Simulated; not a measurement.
The numbers below are computed, except where a source is named.
Species: Pm V. Configuration: [Kr] 4d10 4f3.5 5s2 5p5.5 (fractional occupations, a model configuration). Level of theory: scalar-relativistic Kohn-Sham, LDA (Slater exchange, Perdew-Wang correlation), spin-polarised, spherical densities, point nucleus; open shells are filled with parallel spins first (spin-orbit coupling, left out, can overturn this in heavy ions) (a radial shooting solver on a logarithmic mesh with Libxc functionals).

Local quantities along the radius. ELF = 1/(1 + alpha^2) is the electron localisation function; alpha = (tau - tau_W)/tau_unif compares the Pauli kinetic energy density with that of the uniform gas (summed over spins); 4 pi r^2 rho is in e/bohr. tau is taken from the large components.

| r (bohr) | ELF | alpha | 4 pi r^2 rho |
|---|---|---|---|
| 0.0009523 | 0.999 | 0.02388 | 3.121 |
| 0.00126 | 0.999 | 0.02430 | 4.962 |
| 0.001681 | 0.999 | 0.02543 | 7.893 |
| 0.002241 | 0.999 | 0.02754 | 12.34 |
| 0.002966 | 0.999 | 0.03099 | 18.64 |
| 0.003956 | 0.999 | 0.03687 | 27.66 |
| 0.005276 | 0.998 | 0.04684 | 39.41 |
| 0.006981 | 0.996 | 0.06400 | 52.87 |
| 0.00931 | 0.991 | 0.09773 | 66.81 |
| 0.01232 | 0.973 | 0.1663 | 77.16 |
| 0.01643 | 0.903 | 0.3281 | 80.81 |
| 0.02191 | 0.670 | 0.7016 | 76.80 |
| 0.029 | 0.381 | 1.274 | 71.49 |
| 0.03867 | 0.352 | 1.357 | 75.58 |
| 0.05117 | 0.579 | 0.8529 | 92.21 |
| 0.06825 | 0.743 | 0.5882 | 106.5 |
| 0.09102 | 0.632 | 0.7635 | 97.97 |
| 0.1204 | 0.355 | 1.349 | 80.80 |
| 0.1606 | 0.477 | 1.048 | 85.34 |
| 0.2142 | 0.740 | 0.5935 | 92.05 |
| 0.2835 | 0.603 | 0.8119 | 63.77 |
| 0.3781 | 0.211 | 1.932 | 36.80 |
| 0.5003 | 0.608 | 0.8025 | 41.40 |
| 0.6672 | 0.716 | 0.6293 | 36.90 |
| 0.8899 | 0.392 | 1.246 | 19.13 |
| 1.177 | 0.372 | 1.300 | 11.02 |
| 1.57 | 0.695 | 0.6625 | 7.111 |
| 2.095 | 0.626 | 0.7725 | 2.650 |
| 2.771 | 0.191 | 2.058 | 0.4507 |
| 3.696 | 0.006 | 12.37 | 0.02553 |
| 4.891 | 0.000 | 177.8 | 0.0004327 |

On this mesh the ELF has minima near r = 0.033, 0.14, 0.38, 1.0 bohr, which separate the shells, and maxima near 0.068 (0.74), 0.21 (0.74), 0.58 (0.74), 1.8 (0.71).

Run time: the calculation behind this needed 0.28 s (wall time) on one thread (processor not recorded).
